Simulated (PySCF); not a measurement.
Structure problem from calculated spectra and properties.

Formula: CH11FSi4.

* 13C NMR: chemical shifts (computed TMS as zero) by class: -21.6 (1 C) ppm [GIAO PBE0/pcSseg-1]
* Dipole: 1.91 D [CAM-B3LYP/def2-SVPD]
* UV, first state: lowest singlet excitation: 6.49 eV (191 nm, f = 0.021) [TDDFT CAM-B3LYP/def2-SVPD]
* 1H NMR: chemical shifts (computed TMS as zero) by class: 5.75 (2 H), 4.25 (2 H), 4.17 (6 H), -0.52 (1 H) ppm [GIAO PBE0/pcSseg-1]
* UV, strongest line: among the 8 lowest singlet transitions: S3 at 7.30 eV (170 nm, f = 0.061) [TDDFT CAM-B3LYP/def2-SVPD]
* Polarisability: 118.6 au [CAM-B3LYP/def2-SVPD]
* Rotational structure: rotational constants A, B, C: 1.686, 0.922, 0.789 GHz [GFN2-xTB]
* Triplet: lowest triplet excitation (Tamm–Dancoff): 5.72 eV [TDA CAM-B3LYP/def2-SVPD]

Electronic properties: PySCF, gas phase, density fitting. Levels stand in brackets. Isolated species at its GFN2-xTB geometry (one conformer only). NMR values are class means; diastereotopic atoms form classes of their own.

Question: Propose a structure and show how it fits.

Answer: Numbering: `[F:1][SiH2:2][SiH2:3][CH:4]([SiH3:5])[SiH3:6]`. Its formula, CH11FSi4, gives 0 degrees of unsaturation, so no ring and no π bond. The one carbon: sp3 carbon bound to silicon [C4] (-21.6 ppm). Hydrogen classes from least to most shielded: 2 H on a fluorine-bound silicon, Si2 (5.75 ppm), 2 H on an SiH2 silicon, Si3 (4.25 ppm), 6 H on 2 SiH3 silicons, Si5/Si6 (4.17 ppm), 1 H on an sp3 carbon bound to silicon, C4 (-0.52 ppm). The optimised geometry has point group C1 and is an asymmetric top. Structure: `F[SiH2][SiH2]C([SiH3])[SiH3]`. Computed isomers that give other values at the same levels: `F[SiH2]C[SiH]([SiH3])[SiH3]` (13C chemical shifts (computed TMS as zero) by class: -2.0 (1 C) ppm); `F[SiH2][SiH2]C[SiH2][SiH3]` (13C chemical shifts (computed TMS as zero) by class: -14.2 (1 C) ppm); `FC[SiH2][SiH2][SiH2][SiH3]` (13C chemical shifts (computed TMS as zero) by class: 78.8 (1 C) ppm). The assignments are read from this structure; whether some other isomer fits the data as well wasn't checked.

Shape of the structure used: `[F:1][SiH2:2][SiH2:3][CH:4]([SiH3:5])[SiH3:6]`: F1–Si2–Si3–C4 61°, Si2–Si3–C4–Si5 63°.

Wall-clock times with 17 atoms in the input: PBE0/pcSseg-1 NMR shielding (4 runs), 40 to 86 s each; TDDFT CAM-B3LYP/def2-SVPD, 2 min. They ran on one thread of various Arm Neoverse and Intel Xeon processors. Each time covers all that its run computed. The hosts were shared with other jobs.
